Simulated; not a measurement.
```yaml
crystal:
  periodic: [false, false, false]
  atoms:
    - {symbol: C, position_ang: [-0.828322, 1.277404, -0.093329]}
    - {symbol: Si, position_ang: [-0.420056, -0.463101, -0.098229]}
    - {symbol: C, position_ang: [1.257598, -0.776358, 0.434127]}
    - {symbol: I, position_ang: [-0.673622, -1.285576, -2.298533]}
    - {symbol: H, position_ang: [-0.178833, 1.812872, -0.718245]}
    - {symbol: H, position_ang: [-0.744328, 1.661313, 0.880828]}
    - {symbol: H, position_ang: [-1.809210, 1.433026, -0.426900]}
    - {symbol: H, position_ang: [-1.346312, -1.199382, 0.698045]}
    - {symbol: H, position_ang: [1.942226, -0.274706, -0.181269]}
    - {symbol: H, position_ang: [1.388083, -0.439392, 1.420465]}
    - {symbol: H, position_ang: [1.475560, -1.800628, 0.402818]}
basis:
  gaussian: {orbitals: def2-SVP}
hamiltonian: {xc: {name: PBE-QIDH}, pseudopotentials: {relativity: none}}
output: {forces: true}
```

```sh
$ dft run in.yaml --threads 4 --pin off --events-out ev --progress --plain --max-ram 10444MiB
```

Shortened log:

```
Functional definition: PBE-QIDH
1147 factors; integrals over basis functions are off by at most 1.4e-3 eV
mean field evaluation 1: about -18138.4432 eV, gradient 3.8e1 eV
mean field evaluation 2: about -18138.4717 eV, gradient 3.8e1 eV
mean field evaluation 4: about -18141.7919 eV, gradient 1.7e0 eV
mean field evaluation 8: about -18141.8038 eV, gradient 8.6e-2 eV
mean field evaluation 16: about -18141.8038 eV, gradient 1.3e-5 eV
mean field -18141.80382592 eV, -666.6989936464 hartree, gradient 2.4e-6 eV, S^2 0.000000; 0 other end points of the search recorded, 0 dependent functions left out
11 core orbitals not correlated: weight in the atoms' cores, before any rotation towards them, 1.000 or more for the frozen orbitals, at most 0.000 for the correlated occupied ones
reference -18141.80383713 eV, -666.6989940583 hartree; 18, 18 occupied and 78, 78 virtual orbitals, 1147 factors
second order -15.66972061 eV of doubles, -0.00000000 eV of singles
Total energy: -18147.02707734 eV, -666.8909445954 hartree
Atom 0 at    -0.828322     1.277404    -0.093329 Å, force     0.026789    -0.152264     0.054265 eV/Å
Atom 1 at    -0.420056    -0.463101    -0.098229 Å, force    -0.339323    -0.333012     0.045626 eV/Å
Atom 2 at     1.257598    -0.776358     0.434127 Å, force    -0.160535     0.032479     0.007025 eV/Å
Atom 3 at    -0.673622    -1.285576    -2.298533 Å, force    -0.178471    -0.555652    -1.458005 eV/Å
Atom 4 at    -0.178833     1.812872    -0.718245 Å, force     1.166673     0.990056    -1.126918 eV/Å
Atom 5 at    -0.744328     1.661313     0.880828 Å, force     0.138012     0.713459     1.721892 eV/Å
Atom 6 at    -1.809210     1.433026    -0.426900 Å, force    -1.783713     0.320664    -0.598426 eV/Å
Atom 7 at    -1.346312    -1.199382     0.698045 Å, force    -0.822751    -0.644873     0.743073 eV/Å
Atom 8 at     1.942226    -0.274706    -0.181269 Å, force     1.258176     0.901117    -1.102831 eV/Å
Atom 9 at     1.388083    -0.439392     1.420465 Å, force     0.264420     0.587079     1.754371 eV/Å
Atom 10 at     1.475560    -1.800628     0.402818 Å, force     0.430722    -1.859053    -0.040072 eV/Å
Dipole moment:     0.158581     0.256990     0.373607 e Å
```

It took 4.6 s on 4 threads of an Arm Neoverse V2 on a shared host, with 0.28 GiB of host memory at the peak.
